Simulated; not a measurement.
`[CH3][In]([CH3])[OH]` + `CNCCN` → `[CH3][In]([NH2])[OH]` + `CCCNC`  (formal exchange of groups at the In–C bond)

Program: an electronic-structure code. Geometries: PBE0-D4/def2-TZVP. ΔE: electronic, gas phase. CBS: MP2 limit from def2 TZ/QZ plus the TZ coupled-cluster correction, frozen cores. DFT in def2-TZVPP. Elements past krypton have def2 core potentials. For In outer-core shells are correlated without core-valence functions, which leaves a few kJ/mol of doubt a bond. Each species was taken in one conformer, which may not be the lowest.

| level | ΔE (kJ/mol) |
| --- | --- |
| r2SCAN0-D4 | -49.9 |
| PBE-QIDH | -50.8 |
| CCSD(T)/def2-TZVPP | -51.4 |
| CCSD/CBS(def2) | -56.2 |

Task: What does CCSD(T)/CBS give? (Best estimate.)

Result: the program gave: -56.0 kJ/mol. The listed levels differ from it by 6.1, 5.2, 4.6, -0.2 kJ/mol.

Largest T1 diagnostic among the species: 0.015.

Leaving LDA and LC-ωPBE aside and taking each functional with its dispersion term where it has one, the values, not all of them listed here, spread over 6.6 kJ/mol, from BHLYP-D4 to PBE-D4. From BLYP to BHLYP (50 % exact exchange), in def2-TZVPP and without D4, ΔE moves by −4.4 kJ/mol. At CCSD(T), def2-SVP lies +6.8 kJ/mol from the extrapolated value and def2-TZVPP +4.6 kJ/mol.

CCSD(T)/CBS has its own doubt, a few kJ/mol and more with outer-core shells, so smaller differences from it don't rank the levels.

Wall-clock times of runs on species here (10 to 16 atoms): PBE-D4/def2-TZVPP single point (4 runs), 1.6 to 3.1 s each; PBE0-D4/def2-TZVPP single point (4 runs), 1.8 to 3.2 s each; CCSD(T)/def2-SVP single point (4 runs), 3.9 to 6.5 s each; CCSD(T)/def2-TZVPP single point (4 runs), 42 s to 15 min each. They ran on 4 threads of Arm Neoverse V2 or Intel Xeon Platinum 8581C (where recorded). Some hosts were shared with other jobs. The program was a development build.
